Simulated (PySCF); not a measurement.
```xyz
22

N      0.0587     0.7431     1.3613
B      0.0532     0.8627    -1.3651
B      0.0438    -0.8983     1.4793
B      0.0521    -0.9110    -1.3423
B      0.9325     1.4024     0.0883
N      0.8419    -1.3000     0.1001
B     -0.8304     1.3923     0.0794
B     -0.8284    -1.4667     0.0802
B      1.4502    -0.0255     0.9452
B      1.4843    -0.0377    -0.7991
B     -1.3792    -0.0274     0.9696
B     -1.3958    -0.0325    -0.8133
H      0.0788     1.4978    -2.3784
H      0.2000    -1.4725     2.5079
H      0.1770    -1.6725    -2.2516
H      1.5330     2.4138     0.2827
H     -1.3935     2.4247     0.2777
H     -1.2842    -2.5675     0.1206
H      2.3800    -0.1228     1.6786
H      2.5368    -0.2056    -1.3331
H     -2.2874     0.0512     1.7379
H     -2.4231    -0.0482    -1.4256
```

Charge 0, multiplicity 1.

Question: Give the Mulliken and meta-Löwdin atomic charges from PBE0-D3(BJ)/def2-SVP // B3LYP-D3(BJ)/def2-SVP (PySCF).

Answer: 
```csv
atom,Mulliken (e),meta-Löwdin (e)
N1,-0.24,-0.20
B2,-0.02,-0.12
B3,0.19,0.07
B4,0.10,0.00
B5,0.03,-0.01
N6,-0.24,-0.20
B7,0.10,0.00
B8,0.03,-0.01
B9,0.19,0.07
B10,0.03,-0.01
B11,0.03,-0.01
B12,-0.02,-0.12
H13,-0.04,0.05
H14,0.01,0.06
H15,0.00,0.05
H16,-0.02,0.06
H17,0.00,0.05
H18,-0.02,0.06
H19,0.01,0.06
H20,-0.02,0.06
H21,-0.02,0.06
H22,-0.04,0.05
```
